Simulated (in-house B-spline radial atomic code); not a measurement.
# Fl: [Rn] 5f14 6d10 7s2 7p2

All numbers are computed (Dirac-Hartree-Fock, average of configuration; Fermi nucleus of rms radius 6.10357 fm) with an all-electron radial atomic-structure program (B-spline basis), not measured.

Z_r = [3n² - l(l+1)]/(2<r>); Z_e = n√(-2ε); the last column is Slater's effective charge. Values are occupation-weighted means over j. An effective charge above Z reflects the relativistic contraction of the inner shells.

```json
{"shell": "1s", "electrons": "2", "ε (eV)": "-202030", "<r> (bohr)": "0.009485", "Z_r": "158.15", "Z_e": "121.86", "Slater": "113.70"}
{"shell": "2s", "electrons": "2", "ε (eV)": "-41653", "<r> (bohr)": "0.03886", "Z_r": "154.41", "Z_e": "110.66", "Slater": "109.85"}
{"shell": "2p", "electrons": "6", "ε (eV)": "-32577", "<r> (bohr)": "0.03913", "Z_r": "127.77", "Z_e": "97.86", "Slater": "109.85"}
{"shell": "3s", "electrons": "2", "ε (eV)": "-11321", "<r> (bohr)": "0.1033", "Z_r": "130.65", "Z_e": "86.54", "Slater": "102.75"}
{"shell": "3p", "electrons": "6", "ε (eV)": "-8843.2", "<r> (bohr)": "0.1116", "Z_r": "111.99", "Z_e": "76.48", "Slater": "102.75"}
{"shell": "3d", "electrons": "10", "ε (eV)": "-6758", "<r> (bohr)": "0.106", "Z_r": "99.03", "Z_e": "66.86", "Slater": "92.85"}
{"shell": "4s", "electrons": "2", "ε (eV)": "-3321.9", "<r> (bohr)": "0.2219", "Z_r": "108.14", "Z_e": "62.50", "Slater": "86.25"}
{"shell": "4p", "electrons": "6", "ε (eV)": "-2498.3", "<r> (bohr)": "0.2463", "Z_r": "93.39", "Z_e": "54.20", "Slater": "86.25"}
{"shell": "4d", "electrons": "10", "ε (eV)": "-1732.6", "<r> (bohr)": "0.259", "Z_r": "81.07", "Z_e": "45.14", "Slater": "74.85"}
{"shell": "4f", "electrons": "14", "ε (eV)": "-1130", "<r> (bohr)": "0.2459", "Z_r": "73.20", "Z_e": "36.45", "Slater": "63.45"}
{"shell": "5s", "electrons": "2", "ε (eV)": "-901.44", "<r> (bohr)": "0.4404", "Z_r": "85.15", "Z_e": "40.70", "Slater": "56.35"}
{"shell": "5p", "electrons": "6", "ε (eV)": "-620.5", "<r> (bohr)": "0.5026", "Z_r": "72.62", "Z_e": "33.77", "Slater": "56.35"}
{"shell": "5d", "electrons": "10", "ε (eV)": "-343.49", "<r> (bohr)": "0.5741", "Z_r": "60.09", "Z_e": "25.12", "Slater": "42.85"}
{"shell": "6s", "electrons": "2", "ε (eV)": "-182.81", "<r> (bohr)": "0.8953", "Z_r": "60.31", "Z_e": "21.99", "Slater": "24.35"}
{"shell": "5f", "electrons": "14", "ε (eV)": "-113.81", "<r> (bohr)": "0.6754", "Z_r": "46.64", "Z_e": "14.46", "Slater": "31.45"}
{"shell": "6p", "electrons": "6", "ε (eV)": "-100.37", "<r> (bohr)": "1.101", "Z_r": "48.15", "Z_e": "16.30", "Slater": "24.35"}
{"shell": "6d", "electrons": "10", "ε (eV)": "-23.34", "<r> (bohr)": "1.541", "Z_r": "33.10", "Z_e": "7.86", "Slater": "10.85"}
{"shell": "7s", "electrons": "2", "ε (eV)": "-19.644", "<r> (bohr)": "2.202", "Z_r": "33.38", "Z_e": "8.41", "Slater": "5.65"}
{"shell": "7p", "electrons": "2", "ε (eV)": "-6.5675", "<r> (bohr)": "3.552", "Z_r": "20.41", "Z_e": "4.86", "Slater": "5.65"}
```

The least bound orbital is 7p3/2 at -5.014 eV, and it is also the most diffuse (<r> = 3.964 bohr).

Spin-orbit splittings of the orbital energies (j = l + 1/2 above j = l - 1/2 when positive): 2p 12020 eV, 3p 2934 eV, 3d 486.8 eV, 4p 848.1 eV, 4d 134.9 eV, 4f 39.43 eV, 5p 243.8 eV, 5d 34.88 eV, 5f 7.644 eV, 6p 55.34 eV, 6d 4.458 eV, 7p 4.66 eV.

The density falls to 0.001 bohr⁻³ at 4.819 bohr; Σ<r²> = 94.181 bohr² gives, by the non-relativistic formula and without the paramagnetism of open shells, a Langevin diamagnetic susceptibility of -74.59×10⁻⁶ cm³/mol.

Run time: a run of the calculation behind this took 2.2 s (wall time) on one thread (processor not recorded).
